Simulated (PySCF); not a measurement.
Si2Ge2H9NO

The system: Si2Ge2H9NO, a germylene (divalent Ge1, bonded to 1 N + 1 O); neutral, singlet. The structure, one conformer, was relaxed in the gas phase by PBE0-D3(BJ)/def2-SVP. No frequency run checks that it is a minimum.

SMILES: [SiH3][N]([SiH3])[Ge][O][GeH3]

Coordinates in Å:
```
Ge1    -1.436   -0.288   -0.672
O2     -0.448    1.207   -0.850
Ge3    -0.552    2.692   -1.833
N4     -0.196   -1.047    0.475
Si5    -0.450   -2.639    1.168
Si6     1.269   -0.128    0.866
H7     -1.027    3.837   -0.922
H8      0.860    2.960   -2.376
H9     -1.553    2.461   -2.983
H10    -0.520   -2.591    2.660
H11     0.638   -3.590    0.783
H12    -1.752   -3.153    0.639
H13     0.986    1.137    1.600
H14     2.121    0.139   -0.328
H15     2.048   -1.020    1.788
```

Shieldings: GIAO PBE0/pcSseg-1. Shifts are against computed references at the same level: H TMS (σ 31.27 ppm), Si TMS (σ 352.0 ppm). Core levels by delta-SCF with SCAN, pcX-2 on the ionised atom and pcseg-1 elsewhere, spin-free X2C (2p3/2 is the spin-free 2p value less a third of a first-order spin-orbit splitting); from the vacuum level, for chosen atoms.

Problem. Give the shieldings and core levels atom by atom.

Solution. 
```csv
atoms,bonded to,σ (ppm),δ (ppm),core level (eV)
Ge1,1 N + 1 O,1036.4,-,-
O2,2 Ge,122.2,-,1s 536.72
Ge3,1 O + 3 H,1422.0,-,-
N4,1 Ge + 2 Si,127.9,-,1s 403.40
Si5,1 N + 3 H,409.2,-57.2,2p3/2 106.84
Si6,1 N + 3 H,414.0,-62.0,2p3/2 106.67
H7 H8 H9,1 Ge,25.90,5.36,-
H10 H11 H12,1 Si,26.45,4.82,-
H13 H14 H15,1 Si,26.54,4.72,-
```

Values are those of this one static structure, with the three H of a rotating XH3 group averaged; atoms that internal rotation interchanges would show their mean in an NMR spectrum.

Problem. By CAM-B3LYP/def2-SVPD (TDDFT singlets, Tamm-Dancoff triplets, ionisation by delta-SCF), where does absorption start, and what does vertical ionisation take?

Solution. The lowest singlet lies at 4.56 eV (f 0.045), the strongest of the first 6 at 6.71 eV (f 0.155), the lowest triplet at 3.25 eV; vertical ionisation takes 9.32 eV.

Shieldings and excitations lack spin-orbit coupling, which matters at and next to atoms heavier than Zn.

The 3 runs behind this took 5.8 min in all, one thread each of Arm Neoverse V1 on a shared host, launched as `OMP_NUM_THREADS=1 python cluster_run.py task.json out`.
